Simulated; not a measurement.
All-electron atom: Hg+ in [Xe] 4f14 5d10 6s1. Method: scalar-relativistic Kohn-Sham, exchange-only LDA, spin-polarised, spherical densities, finite nucleus; open shells are filled with parallel spins first (spin-orbit coupling, left out, can overturn this in heavy ions); Fermi nuclear charge, rms radius 5.4648 fm; computed with a radial shooting solver on a logarithmic mesh with Libxc functionals.

X-ray form factor f0, the Fourier transform of the density (f0(0) = 79):

sin(theta)/lambda (1/angstrom)  f0 (electrons)
0.05                                    78.086
0.1                                     75.584
0.15                                    72.056
0.2                                     68.074
0.25                                    64.041
0.3                                     60.179
0.4                                     53.293
0.5                                     47.557
0.6                                     42.771
0.8                                     35.107
1                                       29.058
1.25                                    23.257
1.5                                     19.254
2                                       14.878

Timing: the calculation behind this needed 18 s on one thread (processor not recorded).
